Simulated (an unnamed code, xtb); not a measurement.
**CH3AlBrFSi: which of two structures lies lower**

Structure a is a singlet given by its coordinates and structure b is `[F][Al]([Br])[CH]=[SiH2]`, a singlet. Both are isolated molecules in the gas phase, relaxed with PBE0-D3(BJ)/def2-SVP; the shapes shown needn't be the lowest conformers.

a (Å):

```json
{"atom": "C", "x (Å)": "-1.0257", "y (Å)": "-0.9559", "z (Å)": "-1.6070"}
{"atom": "Al", "x (Å)": "-2.1389", "y (Å)": "-2.2192", "z (Å)": "-0.6499"}
{"atom": "Br", "x (Å)": "-1.9301", "y (Å)": "-4.4313", "z (Å)": "-0.9199"}
{"atom": "F", "x (Å)": "-3.3063", "y (Å)": "-1.6879", "z (Å)": "0.4052"}
{"atom": "Si", "x (Å)": "0.6133", "y (Å)": "-0.6396", "z (Å)": "-0.7363"}
{"atom": "H", "x (Å)": "-0.8934", "y (Å)": "-1.4838", "z (Å)": "-2.5709"}
{"atom": "H", "x (Å)": "-1.6315", "y (Å)": "-0.0420", "z (Å)": "-1.7250"}
{"atom": "H", "x (Å)": "1.2048", "y (Å)": "-2.0111", "z (Å)": "-1.1034"}
```

Close contacts (Å): C1–Al2 1.94, C1–Si5 1.88, Al2–Br3 2.24, Al2–F4 1.66, C1–H6 1.11, C1–H7 1.10, Si5–H8 1.54.

b (Å):

```yaml
atoms:
  - { symbol: C, position_ang: [0.5456, -1.5680, 0.3563] }
  - { symbol: Al, position_ang: [-0.8609, -0.9115, -0.7211] }
  - { symbol: Br, position_ang: [-0.4922, -0.2459, -2.8409] }
  - { symbol: F, position_ang: [-2.4277, -0.7891, -0.1800] }
  - { symbol: Si, position_ang: [2.1613, -1.6858, -0.2033] }
  - { symbol: H, position_ang: [0.3424, -1.8913, 1.3854] }
  - { symbol: H, position_ang: [2.5625, -1.2792, -1.5735] }
  - { symbol: H, position_ang: [3.2926, -2.1971, 0.6182] }
```

Task: Estimate E(b) − E(a) at the level CCSD(T)/def2-SVP + ΔMP2/def2-TZVPP.

Result: Calculated at CCSD(T)/def2-SVP + ΔMP2/def2-TZVPP: E(b) − E(a) = −6.9 kcal/mol, so structure b lies lower.

How the difference moves with the method:

```json
{"level": "PBE0-D3(BJ)/def2-SVP", "geometry": "PBE0-D3(BJ)/def2-SVP", "E(b) − E(a) (kcal/mol)": "−5.6", "departure from the last row (kcal/mol)": "+1.3", "job, with rough time for the two": "optimisation, 86 s"}
{"level": "HF/def2-SVP", "geometry": "PBE0-D3(BJ)/def2-SVP", "E(b) − E(a) (kcal/mol)": "−4.9", "departure from the last row (kcal/mol)": "+2.0", "job, with rough time for the two": "part of the CCSD(T) run"}
{"level": "MP2/def2-SVP", "geometry": "PBE0-D3(BJ)/def2-SVP", "E(b) − E(a) (kcal/mol)": "−8.3", "departure from the last row (kcal/mol)": "−1.4", "job, with rough time for the two": "part of the CCSD(T) run"}
{"level": "CCSD(T)/def2-SVP", "geometry": "PBE0-D3(BJ)/def2-SVP", "E(b) − E(a) (kcal/mol)": "−5.8", "departure from the last row (kcal/mol)": "+1.1", "job, with rough time for the two": "single point"}
{"level": "CCSD(T)/def2-SVP + ΔMP2/def2-TZVPP", "geometry": "PBE0-D3(BJ)/def2-SVP", "E(b) − E(a) (kcal/mol)": "−6.9", "departure from the last row (kcal/mol)": "", "job, with rough time for the two": "single point, 26 s"}
```

None of the levels shown reverses the order. The largest departure from CCSD(T)/def2-SVP + ΔMP2/def2-TZVPP is that of HF/def2-SVP, 2.0 kcal/mol. Levels run at GFN2-xTB geometries aren't shown. The last row adds to CCSD(T) the change of the MP2 difference between the two basis sets, here −1.1 kcal/mol.

With harmonic frequencies from PBE0-D3(BJ)/def2-SVP (ideal gas, rigid rotor, one conformer each, 298.15 K, 1 atm): on the last row, ΔE + ΔZPE = −7.7 kcal/mol. A mode under 50 cm⁻¹ makes harmonic enthalpies and free energies unreliable, so none is given.

The correlated steps freeze 21 core orbitals; the filled d shell of Br is correlated, in a basis made for valence electrons. Run with the unnamed code; the last row on 2 threads of Intel(R) Xeon(R) 6975P-C (Granite Rapids) on a shared host.

Cost: 14 timed runs behind this (inputs of 8 atoms), on 2 threads of Intel Xeon 6975P-C (Granite Rapids). The machines were shared with other jobs. The unnamed code was a development build.
